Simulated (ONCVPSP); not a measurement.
# Re: ONCV pseudisation with PBEsol, scalar-relativistic reference atom.

ONCVPSP 4.0.1 was run on this input:

```
# ATOM AND REFERENCE CONFIGURATION
# atsym  z   nc   nv     iexc    psfile
  Re 75.00   10    5  -116133      upf
#
#   n    l    f
    1    0    2.00
    2    0    2.00
    2    1    6.00
    3    0    2.00
    3    1    6.00
    3    2   10.00
    4    0    2.00
    4    1    6.00
    4    2   10.00
    4    3   14.00
    5    0    2.00
    5    1    6.00
    5    2    5.00
    6    0    1.75
    6    1    0.25
#
# PSEUDOPOTENTIAL AND OPTIMIZATION
# lmax
    2
#
#   l,   rc,      ep,       ncon, nbas, qcut
    0    1.30    0.00    4    8    7.00
    1    1.60    0.00    4    8    8.60
    2    2.55    0.00    5   10    4.80
#
# LOCAL POTENTIAL
# lloc, lpopt,  rc(5),   dvloc0
    4    5    1.30    0.00
#
# VANDERBILT-KLEINMAN-BYLANDER PROJECTORs
# l, nproj, debl
    0    2    0.70
    1    2    1.80
    2    3    2.60
#
# MODEL CORE CHARGE
# icmod, fcfact, rcfact
    2    0.70    1.15
#
# LOG DERIVATIVE ANALYSIS
# epsh1, epsh2, depsh
   -5.00    5.00    0.04
#
# OUTPUT GRID
# rlmax, drl
    6.00    0.01
#
# TEST CONFIGURATIONS
# ncnf
    4
# nvcnf
#   n    l    f
    5
    5    0    2.00
    5    1    6.00
    5    2    5.00
    6    0    2.00
    6    1    0.00
#
    5
    5    0    2.00
    5    1    6.00
    5    2    5.00
    6    0    1.00
    6    1    0.00
#
    5
    5    0    2.00
    5    1    6.00
    5    2    5.00
    6    0    0.00
    6    1    0.00
#
    5
    5    0    2.00
    5    1    6.00
    5    2    3.00
    6    0    0.00
    6    1    0.00
#
```

Command:

```bash
oncvpsp.x < Re.dat > Re.out
```

Output (shortened: citation, most of the input echo, consistency checks and plot data are left out):

```
ONCVPSP  (Optimized Norm-Conservinng Vanderbilt PSeudopotential)
scalar-relativistic version 4.0.1

#   n    l    f        energy (Ha)
    1    0    2.00    -2.6327899E+03
    2    0    2.00    -4.5649772E+02
    2    1    6.00    -3.9839158E+02
    3    0    2.00    -1.0569214E+02
    3    1    6.00    -8.8562348E+01
    3    2   10.00    -6.9145867E+01
    4    0    2.00    -2.2057378E+01
    4    1    6.00    -1.6438932E+01
    4    2   10.00    -9.3937006E+00
    4    3   14.00    -1.5725731E+00
    5    0    2.00    -3.1509256E+00
    5    1    6.00    -1.7449482E+00
    5    2    5.00    -2.1345281E-01
    6    0    1.75    -2.3112263E-01
    6    1    0.25    -5.5909495E-02

Reference configufation results
  iterations    30
  all-electron total energy (Ha)   -1.66873390D+04

Begin loop to  construct optimized pseudo wave functions
and semi-local pseudopoentials for all angular momenta

Calculating optimized projector #   1

 for l=   0

    Fraction of norm inside rc  0.802714
    Optimizing pswf for qcut=   6.99 a_B^-1,  ecut=  24.44 Ha
    Residual kinetic energy error=  1.43D-03 Ha

    Energy error per electron        Cutoff
         Ha          eV             Ha
         0.01000     0.27211       19.77
         0.00100     0.02721       27.74
         0.00010     0.00272       96.44
         0.00001     0.00027      116.89

Calculating optimized projector #   2

 for l=   0

    Fraction of norm inside rc  0.042024
    Optimizing pswf for qcut=   6.99 a_B^-1,  ecut=  24.44 Ha
    Residual kinetic energy error=  3.85D-04 Ha

    Energy error per electron        Cutoff
         Ha          eV             Ha
         0.01000     0.27211       16.15
         0.00100     0.02721       22.15
         0.00010     0.00272       37.50
         0.00001     0.00027       76.07

Calculating optimized projector #   1

 for l=   1

    Fraction of norm inside rc  0.837142
    Optimizing pswf for qcut=   8.61 a_B^-1,  ecut=  37.06 Ha
    Residual kinetic energy error=  1.65D-06 Ha

    Energy error per electron        Cutoff
         Ha          eV             Ha
         0.01000     0.27211       17.44
         0.00100     0.02721       25.22
         0.00010     0.00272       30.19
         0.00001     0.00027       34.02

Calculating optimized projector #   2

 for l=   1

    Fraction of norm inside rc  0.022566
    Optimizing pswf for qcut=   8.61 a_B^-1,  ecut=  37.06 Ha
    Residual kinetic energy error=  3.71D-07 Ha

    Energy error per electron        Cutoff
         Ha          eV             Ha
         0.01000     0.27211        6.31
         0.00100     0.02721       17.41
         0.00010     0.00272       25.89
         0.00001     0.00027       31.30

   Wellstate for l =  2  n =  8
     eigenvalue =   2.3865
     asymptotic potential =   2.8865
     half-point radius =  5.0166

   Wellstate for l =  2  n =  9
     eigenvalue =   4.9865
     asymptotic potential =   5.4865
     half-point radius =  4.3457

Calculating optimized projector #   1

 for l=   2

    Fraction of norm inside rc  0.806215
    Optimizing pswf for qcut=   4.79 a_B^-1,  ecut=  11.48 Ha
    Residual kinetic energy error=  5.51D-04 Ha

    Energy error per electron        Cutoff
         Ha          eV             Ha
         0.01000     0.27211        8.68
         0.00100     0.02721       11.19
         0.00010     0.00272       34.51
         0.00001     0.00027       56.80

Calculating optimized projector #   2

 for l=   2

    Fraction of norm inside rc  0.178644
    Optimizing pswf for qcut=   4.79 a_B^-1,  ecut=  11.48 Ha
    Residual kinetic energy error=  4.21D-03 Ha

    Energy error per electron        Cutoff
         Ha          eV             Ha
         0.01000     0.27211       10.50
         0.00100     0.02721       17.39
         0.00010     0.00272       62.03
         0.00001     0.00027       72.42

Calculating optimized projector #   3

 for l=   2

    Fraction of norm inside rc  0.138541
    Optimizing pswf for qcut=   4.79 a_B^-1,  ecut=  11.48 Ha
    Residual kinetic energy error=  2.59D-02 Ha

    Energy error per electron        Cutoff
         Ha          eV             Ha
         0.01000     0.27211       12.92
         0.00100     0.02721       21.88
         0.00010     0.00272       40.39
         0.00001     0.00027       67.66

Construct Vanderbilt / Kleinmman-Bylander projectors

B matrix Hermiticity error, ll=   0
   1   2    4.4585E-04

  Orthonormal projector coefficients  1.4881E+01  2.1082E+00

B matrix Hermiticity error, ll=   1
   1   2    1.3367E-04

  Orthonormal projector coefficients  8.5915E+00  1.2549E+00

B matrix Hermiticity error, ll=   2
   1   2    1.7848E-04
   1   3   -3.2701E-04
   2   3    1.7705E-04

  Orthonormal projector coefficients  4.3061E+00 -2.0823E+00 -1.5065E+00

Model core correction analysis
  based on d2Exc/dn_idn_j

d2excae - all-electron derivatives

   -2.809840D-02   -2.454269D-02   -1.129454D-02   -1.712713D-03
   -7.392621D-04
   -2.454272D-02   -2.447435D-02   -1.474555D-02   -2.722467D-03
   -8.116222D-04
   -1.129460D-02   -1.474557D-02   -1.776166D-02   -1.220301D-02
   -5.573772D-03
   -1.712697D-03   -2.722329D-03   -1.220102D-02   -2.401923D-02
   -1.853340D-02
   -7.392743D-04   -8.115735D-04   -5.570815D-03   -1.852801D-02
   -2.936784D-02

d2excps - pseudofunction derivatives with no core correction

   -4.574720D-02   -3.641476D-02   -1.326413D-02   -3.109382D-03
   -1.271297D-03
   -3.641585D-02   -3.219777D-02   -1.628452D-02   -3.641267D-03
   -1.161052D-03
   -1.326459D-02   -1.628458D-02   -1.943785D-02   -1.250261D-02
   -5.621459D-03
   -3.109590D-03   -3.641182D-03   -1.250064D-02   -2.417739D-02
   -1.858695D-02
   -1.271396D-03   -1.161031D-03   -5.618494D-03   -1.858155D-02
   -2.938574D-02

rms 2nd derivative error    5.196042E-03

amplitude prefactor, scale prefactor
   13.8346    1.1421

d2excps - pseudofunction derivatives with core correction

   -2.824472D-02   -2.502989D-02   -1.127016D-02   -1.673850D-03
   -7.331607D-04
   -2.502991D-02   -2.480779D-02   -1.507184D-02   -2.727598D-03
   -8.069456D-04
   -1.127020D-02   -1.507181D-02   -1.938000D-02   -1.235011D-02
   -5.554402D-03
   -1.673829D-03   -2.727452D-03   -1.234814D-02   -2.405349D-02
   -1.854313D-02
   -7.331729D-04   -8.068972D-04   -5.551439D-03   -1.853774D-02
   -2.936939D-02

rms 2nd derivative error    3.735778E-04

Pseudoatom total energy  -79.129201

Diagnostic tests using Vanderbilt-Kleinman-Bylander pseudopotentials
  1 or more projectors used as specified by nproj input data

   l    rcore       rmatch      e in        delta e   norm test  slope test

   0   1.3061573   1.3458150  -3.1509256  -0.0000133   1.0002203   1.0002387
   0   1.3061573   1.3458150  -0.2311226   0.0000099   1.0001038   1.0000892

   1   1.6007622   1.6493648  -1.7449482  -0.0000044   1.0001671   1.0001808
   1   1.6007622   1.6493648  -0.0559095   0.0000028   1.0000725   1.0000615

   2   2.5525209   2.6300210  -0.2134528  -0.0000008   1.0000394   1.0000439
   2   2.5525209   2.6300210   2.3865472   0.0000150   1.0001974   1.0001974
   2   2.5525209   2.6300210   4.9865472   0.0000825   1.0002075   1.0002075

 Testing for bound ghosts
   n   l    E NL Schr. Eq   E Basis Diag.   E Cutoff

   1   0       -3.150939       -3.150921    154.17
   2   0       -0.231113       -0.044434    154.17

   2   1       -1.744953       -1.744936    118.46
   3   1       -0.055907        0.118866    118.46

   3   2       -0.213454       -0.213246    104.09

 Testing for highly-localized positive-energy ghosts
       l    <radius>/rc     E Basis Diag.   E Cutoff

       0        0.505183        9.507967    154.17  WARNING - GHOST(+)

Test configuration 0

   n   l     f        eae           eps        diff
   1   0  2.0000-2632.78986131
   2   0  2.0000 -456.49771540
   2   1  6.0000 -398.39158264
   3   0  2.0000 -105.69214228
   3   1  6.0000  -88.56234836
   3   2 10.0000  -69.14586688
   4   0  2.0000  -22.05737807
   4   1  6.0000  -16.43893202
   4   2 10.0000   -9.39370059
   4   3 14.0000   -1.57257314
   5   0  2.0000   -3.15092559   -3.15093890   -1.33D-05
   5   1  6.0000   -1.74494816   -1.74495257   -4.41D-06
   5   2  5.0000   -0.21345281   -0.21345358   -7.62D-07
   6   0  1.7500   -0.23112263   -0.23111276    9.88D-06
   6   1  0.2500   -0.05590950   -0.05590667    2.82D-06

    Total energies and differences
      AE_ref= -1.66873390D+04  AE_tst= -1.66873390D+04  dif=  0.00D+00
      PS_ref= -7.91292005D+01  PS_tst= -7.91292005D+01  dif=  0.00D+00
      PSP excitation error=  0.00D+00

Test configuration 1

   n   l     f        eae           eps        diff
   1   0  2.0000-2632.77327382
   2   0  2.0000 -456.48140006
   2   1  6.0000 -398.37526985
   3   0  2.0000 -105.67574444
   3   1  6.0000  -88.54595182
   3   2 10.0000  -69.12949373
   4   0  2.0000  -22.04094330
   4   1  6.0000  -16.42250364
   4   2 10.0000   -9.37728986
   4   3 14.0000   -1.55616369
   5   0  2.0000   -3.13443680   -3.13424476    1.92D-04
   5   1  6.0000   -1.72838830   -1.72826932    1.19D-04
   5   2  5.0000   -0.19840145   -0.19837216    2.93D-05
   6   0  2.0000   -0.21979029   -0.21979733   -7.03D-06

    Total energies and differences
      AE_ref= -1.66873390D+04  AE_tst= -1.66873825D+04  dif= -4.34D-02
      PS_ref= -7.91292005D+01  PS_tst= -7.91726449D+01  dif= -4.34D-02
      PSP excitation error=  1.13D-05

Test configuration 2

   n   l     f        eae           eps        diff
   1   0  2.0000-2633.06096164
   2   0  2.0000 -456.76697682
   2   1  6.0000 -398.66090924
   3   0  2.0000 -105.96163718
   3   1  6.0000  -88.83184712
   3   2 10.0000  -69.41522810
   4   0  2.0000  -22.32698206
   4   1  6.0000  -16.70850695
   4   2 10.0000   -9.66318021
   4   3 14.0000   -1.84202945
   5   0  2.0000   -3.42070471   -3.42191793   -1.21D-03
   5   1  6.0000   -2.01558219   -2.01633351   -7.51D-04
   5   2  5.0000   -0.47732591   -0.47759053   -2.65D-04
   6   0  1.0000   -0.46779349   -0.46767033    1.23D-04

    Total energies and differences
      AE_ref= -1.66873390D+04  AE_tst= -1.66870410D+04  dif=  2.98D-01
      PS_ref= -7.91292005D+01  PS_tst= -7.88310674D+01  dif=  2.98D-01
      PSP excitation error= -5.32D-05

Test configuration 3

psatom: WARNING lschvkbb convergence error n,l,iter=   3   1   5
ea(ii),et,emin,emax -6.602340E-02 -7.262574E-02 -7.262574E-02 -7.262574E-02
run_config: WARNING for fully non-local PS atom, stg. 1
 WARNING no output for configuration 4

Test configuration 4

psatom: WARNING lschvkbb convergence error n,l,iter=   3   1   3
ea(ii),et,emin,emax -5.590667E-02 -6.149734E-02 -6.149734E-02 -6.149734E-02
run_config: WARNING for fully non-local PS atom, stg. 1
 WARNING no output for configuration 5
```

The run took about 4 s on one core of a shared server CPU.
